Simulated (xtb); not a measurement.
diisopropyl selenide (C6H14Se), singlet, at a GFN2-xTB geometry.

The xtb input:
```
$ xtb mol.xyz --gfn 1 --json

# file mol.xyz
21

C      1.86446653     1.29407804     0.80317924
C      1.50690558    -0.17259937     0.65139770
C      2.68489215    -0.99790827     0.16360737
Se    -0.00341687    -0.41315183    -0.64432887
C     -1.48670476     0.35052891     0.47190419
C     -1.91146264     1.70546761    -0.06583612
C     -2.64416304    -0.63203627     0.51247011
H      2.19116429     1.70310963    -0.15088233
H      2.67491464     1.40507664     1.52279648
H      1.01422512     1.87378939     1.15742322
H      1.13115908    -0.57491929     1.59824306
H      2.40312917    -2.04381665     0.05518323
H      3.50766455    -0.92945013     0.87370971
H      3.02915302    -0.63217163    -0.80266792
H     -1.04753119     0.45505650     1.46887565
H     -1.06670254     2.38915777    -0.11779913
H     -2.32805585     1.59998211    -1.06575793
H     -2.67131268     2.14223315     0.58145157
H     -2.31920383    -1.59481014     0.90161164
H     -3.04810621    -0.78347580    -0.48724072
H     -3.43792651    -0.24778338     1.15189977
```

Problem. Give the HOMO-LUMO gap at the level GFN1-xTB run with xtb 6.7.1.

Solution. 4.67 eV

Problem. Predict the partial charges in atom order from GFN1-xTB.

Solution. C1 -0.09, C2 -0.01, C3 -0.09, Se4 0.01, C5 -0.01, C6 -0.09, C7 -0.09, H8 0.02, H9 0.03, H10 0.03, H11 0.01, H12 0.03, H13 0.03, H14 0.03, H15 0.02, H16 0.03, H17 0.03, H18 0.03, H19 0.03, H20 0.03, H21 0.03

Problem. What total energy does GFN1-xTB give?

Solution. -23.599034 Ha

Problem. What dipole moment does GFN1-xTB give?

Solution. 0.76 D
